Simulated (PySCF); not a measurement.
## Quadrupole couplings in SMILES C=[CH][Au]<-[N]#CC, C4H6AuN

Bonds: Au1-N2 2.069 Å, Au1-C8 1.990 Å, N2-C3 1.153 Å, C3-C4 1.447 Å, C8-C9 1.341 Å. C4 carries H5, H6, H7; C8 carries H10; C9 carries H11, H12.

Method: field gradients with picture change at PBE0/pcSseg-1 (x2c-TZVPall-2c with s functions decontracted on Au), two-component X2C with spin–orbit coupling (screened-nuclear two-electron part), no solvent, Gaussian nuclear model, structure from PBE0-D3(BJ)/def2-SVP; PySCF 2.14.0.

Quadrupole moments (barn): 197Au 0.547, 14N 0.02044. Density functionals give field gradients at transition metals only roughly, most of all for d10 centres.

Question: Give Vzz, the asymmetry η and eQq/h.

Answer: 
| nucleus | atoms | Vzz (au) | η | eQq/h (MHz) |
| --- | --- | --- | --- | --- |
| 197Au | Au1 | -5.856 | 0.08 | -752.7 |
| 14N | N2 | -0.544 | 0.00 | -2.61 |

Question: Where would the pure NQR of 197Au at Au1 lie?

Answer: I = 3/2: ν = ½|eQq/h|(1 + η²/3)^½ = 377 MHz, an estimate for the free molecule; solids mostly lie some per cent lower.

Question: What do the heavy atoms' gradients become without picture change?

Answer: 
```
atoms  with picture change  without
  Au1               -5.856   -8.698
```

Vzz in au. Without picture change the untransformed operator acts on decoupled orbitals, whose amplitude near the nucleus is too large.

Time and hardware: the PySCF run behind this (12 atoms in its input) took 6.5 min (wall time) on one thread of Arm Neoverse V1, with a peak memory of 1.7 GiB. The host was shared, so the time is rough.
